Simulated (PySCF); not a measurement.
This triplet is an excited state, 1.70 eV above the relaxed singlet at the level composite: frozen-core CCSD(T) with HF/cc-pVQZ and the correlation energy extrapolated as X^-3 from cc-pVTZ and cc-pVQZ, plus CCSDT(Q) minus CCSD(T) in cc-pVDZ.

# CH2Si, SMILES `C=[Si]` (excited triplet) (charge 0, multiplicity 3)

Computed with PySCF with PBE-D3(BJ)/def2-TZVP // B3LYP-D3(BJ)/def2-TZVP.

```json
{
 "highest_occupied_spin_orbital": "-3.86 eV",
 "dipole_moment": "1.73 D",
 "total_energy": "-328.4730 Ha",
 "cost": "very roughly 29 core-seconds"
}
```

Bonded distances (Å): C1–Si2 1.871, C1–H3 1.090, C1–H4 1.090. Angles (°): Si2–C1–H3 123.9, Si2–C1–H4 123.9, H3–C1–H4 112.2.
Charge 0, spin multiplicity 3.
